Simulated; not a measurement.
Results of a calculation; reference values are marked as such.
The lead ion Pb4+, configuration [Kr] 4d10 4f14 5s2 5p5 5d10 5f1 (not the ground configuration). Code: a radial shooting solver on a logarithmic mesh with Libxc functionals. Model: Dirac Kohn-Sham, PBE, spin-unpolarised, spherical densities, point nucleus; open shells are shared between the two j in proportion to 2j + 1.

Normalised radial functions P(r) = r R(r) (large component), r in bohr:

| r | 5p1/2 | 5p3/2 | 5f5/2 |
|---|---|---|---|
| 0.003283 | 0.0435 | 0.0153 | 0.0000 |
| 0.003821 | 0.0518 | 0.0200 | 0.0000 |
| 0.004449 | 0.0619 | 0.0260 | 0.0000 |
| 0.005179 | 0.0739 | 0.0337 | 0.0000 |
| 0.006029 | 0.0882 | 0.0434 | 0.0000 |
| 0.007075 | 0.1062 | 0.0564 | 0.0000 |
| 0.008237 | 0.1264 | 0.0717 | 0.0000 |
| 0.009589 | 0.1496 | 0.0904 | 0.0000 |
| 0.01116 | 0.1760 | 0.1128 | 0.0000 |
| 0.013 | 0.2052 | 0.1391 | 0.0001 |
| 0.01513 | 0.2363 | 0.1692 | 0.0001 |
| 0.01761 | 0.2680 | 0.2023 | 0.0002 |
| 0.0205 | 0.2977 | 0.2368 | 0.0004 |
| 0.02387 | 0.3220 | 0.2703 | 0.0006 |
| 0.02779 | 0.3361 | 0.2989 | 0.0011 |
| 0.03235 | 0.3343 | 0.3173 | 0.0018 |
| 0.03796 | 0.3082 | 0.3185 | 0.0030 |
| 0.0442 | 0.2540 | 0.2947 | 0.0048 |
| 0.05145 | 0.1672 | 0.2400 | 0.0077 |
| 0.0599 | 0.0482 | 0.1505 | 0.0120 |
| 0.06973 | -0.0955 | 0.0279 | 0.0184 |
| 0.08118 | -0.2474 | -0.1178 | 0.0276 |
| 0.0945 | -0.3811 | -0.2666 | 0.0402 |
| 0.11 | -0.4636 | -0.3884 | 0.0570 |
| 0.1281 | -0.4613 | -0.4478 | 0.0781 |
| 0.1491 | -0.3518 | -0.4129 | 0.1033 |
| 0.175 | -0.1225 | -0.2579 | 0.1324 |
| 0.2037 | 0.1664 | -0.0136 | 0.1597 |
| 0.2371 | 0.4536 | 0.2736 | 0.1826 |
| 0.2761 | 0.6511 | 0.5245 | 0.1961 |
| 0.3214 | 0.6798 | 0.6529 | 0.1951 |
| 0.3741 | 0.5014 | 0.5963 | 0.1756 |
| 0.4356 | 0.1392 | 0.3436 | 0.1355 |
| 0.5071 | -0.3247 | -0.0557 | 0.0753 |
| 0.5903 | -0.7754 | -0.5057 | -0.0022 |
| 0.6872 | -1.1047 | -0.8955 | -0.0922 |
| 0.8 | -1.2464 | -1.1367 | -0.1890 |
| 0.9388 | -1.1862 | -1.1877 | -0.2913 |
| 1.093 | -0.9816 | -1.0638 | -0.3829 |
| 1.272 | -0.7135 | -0.8357 | -0.4648 |
| 1.481 | -0.4555 | -0.5783 | -0.5334 |
| 1.724 | -0.2538 | -0.3513 | -0.5848 |
| 2.007 | -0.1220 | -0.1857 | -0.6145 |
| 2.337 | -0.0498 | -0.0842 | -0.6174 |
| 2.721 | -0.0169 | -0.0321 | -0.5882 |
| 3.167 | -0.0046 | -0.0101 | -0.5249 |
| 3.687 | -0.0010 | -0.0025 | -0.4324 |
| 4.327 | -0.0001 | -0.0004 | -0.3173 |
| 5.037 | 0.0000 | -0.0001 | -0.2097 |
| 5.864 | 0.0000 | 0.0000 | -0.1200 |
| 6.827 | 0.0000 | 0.0000 | -0.0578 |
| 7.948 | 0.0000 | 0.0000 | -0.0228 |
| 9.252 | 0.0000 | 0.0000 | -0.0071 |

5p1/2: eigenvalue -152.08 eV, 3 radial nodes at r = 0.0632, 0.187, 0.457 bohr, <r> = 0.905 bohr, 90 % of the charge inside 1.30 bohr. 5p3/2: eigenvalue -129.16 eV, 3 radial nodes at r = 0.0719, 0.205, 0.497 bohr, <r> = 0.991 bohr, 90 % of the charge inside 1.43 bohr. 5f5/2: eigenvalue -20.974 eV, 1 radial node at r = 0.588 bohr, <r> = 2.67 bohr, 90 % of the charge inside 4.15 bohr.

Run time: the calculation behind this needed 0.25 s of wall time on one thread (processor not recorded).
